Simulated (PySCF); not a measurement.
Compound: B(NMe3)H3, C3H12BN.
Bonds: B1–N2, N2–C3, N2–C4, N2–C5. Hydrogens: H15, H16, H17 on B1; H6, H7, H8 on C3; H9, H10, H11 on C4; H12, H13, H14 on C5.

Method used: PySCF 2.14.0, density-fitted response routines, TDDFT wB97X-D/def2-SVPD, vertical, gas phase, core orbitals frozen in the response. Isolated species at its PBE0-D3(BJ)/def2-SVP geometry, gas phase.

Each state is given a Gaussian of 0.5 eV full width at half maximum, with ε(max) = 2.175×10⁸ f / Δν̃ (Δν̃ the width in cm⁻¹). The width is an assumption, not a result. The curve ends short of the highest state used, and states not computed would add to its high-energy end.

E (eV), ε (L mol⁻¹ cm⁻¹) and a bar:
```
     6.94         13 
     7.01         40 
     7.08        108 
     7.15        263 #
     7.23        638 ###
     7.30       1234 ######
     7.37       2142 ##########
     7.44       3333 ###############
     7.52       4836 ######################
     7.59       5963 ###########################
     7.66       6595 ##############################
     7.73       6545 ##############################
     7.81       5687 ##########################
     7.88       4494 ####################
     7.95       3228 ###############
     8.02       2175 ##########
     8.10       1438 ######
     8.17       1232 ######
     8.24       1363 ######
     8.31       1702 ########
     8.39       2153 ##########
     8.46       2459 ###########
     8.53       2620 ############
     8.60       2669 ############
```

(1) Locate the maxima and give the states behind the curve.

(2) Coming from long wavelengths, where does ε first pass 100 L mol⁻¹ cm⁻¹?

(3) Does any computed singlet lie in the visible range?

Answers

(1) 161 nm (7.69 eV), ε about 6700, made up of S1 (50%) and S2 (50%) (ε in L mol⁻¹ cm⁻¹; maxima over ε = 5, shares over 10%). At its high-energy end, 8.60 eV, the curve is still rising (ε about 2700, from S3, S4 and S5). The states used: S1 7.69 eV (f 0.062); S2 7.69 eV (f 0.062); S3 8.50 eV (f 0.022); S4 8.50 eV (f 0.022); S5 9.01 eV (f 0.066); S6 9.05 eV (f 0.0000); S7 9.12 eV (f 0.0001); S8 9.12 eV (f 0.0001); S9 9.20 eV (f 0.0016).

(2) At about 175 nm (7.08 eV), 0.61 eV below S1.

(3) No computed singlet lies in the visible range (380 to 750 nm); the lowest, at 161 nm, stands 4.43 eV above its violet end (3.26 eV).

The TDDFT wB97X-D/def2-SVPD run behind this (17 atoms in its input) needed 69 s on one thread of AMD EPYC, with a peak memory of 0.91 GiB. The host was shared with other jobs.
